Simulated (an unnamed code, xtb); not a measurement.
One start relaxed at several levels (xtb for GFN2-xTB, else the unnamed code in def2-TZVP; the unnamed code runs restricted): C3H12Si2 (intended: SMILES CC(C)([SiH3])[SiH3]), flat 2D drawing with 0.05 A of noise.

```xyz
17

C      1.1017     0.6234    -1.0490
C     -0.0230    -0.0405    -0.0266
C     -1.1400    -0.5856     1.1265
Si    -1.2626     1.2250    -0.5532
Si     1.2465    -1.1694     0.5175
H      1.8991     0.0739    -0.9630
H      0.3746     1.4764    -1.5542
H      1.8910     1.1039    -1.8016
H     -0.3826    -1.4989     1.5422
H     -1.9744    -0.0056     0.9117
H     -1.7494    -1.1481     1.8198
H     -2.2417     0.6823     0.4513
H     -0.4118     1.7205    -1.5791
H     -2.1504     2.0622    -0.9816
H      0.4058    -1.7927     1.4974
H      2.1706    -0.6279    -0.3476
H      2.2468    -2.0988     0.9896
```
Charge 0, spin multiplicity 1.

Bonds are judged by distance (1.2 times the sum of covalent radii, 1.32 for bridging hydrogen, 1.5 where pieces are held stiffly; atoms across a flat four-ring of two O, N, S or halogen bridges, and doubly bridged s-block atoms, are not joined).

```tsv
level	first stationary point	lowering from it (kcal/mol)	final structure	point group	C–C bonds (Å)	C–Si bonds (Å)	C–H bonds (Å)	lowest mode (cm⁻¹)	rough cost (core-s, shared machine)
GFN2-xTB	minimum	0.0	C[SiH2][C@@H](C)[SiH3]	C1	1.529	1.895 to 1.908	1.085 to 1.096	48	-
PBE	minimum	0.0	same bonds	C2v	1.545	1.899	1.101 to 1.103	104	400
PBE0	minimum	0.0	same bonds	C2v	[?]	[?]	[?]	[?]	800
```

Problem. Estimate the withheld PBE0 entries.

Solution. 
- PBE0, C–C bonds (Å): 1.536
- PBE0, C–Si bonds (Å): 1.885
- PBE0, C–H bonds (Å): 1.094 to 1.096
- PBE0, lowest mode (cm⁻¹): 107

GFN2-xTB: Another start of this set ends 4.29 kcal/mol lower at this level (the intended structure, SMILES CC(C)([SiH3])[SiH3]; C2v).
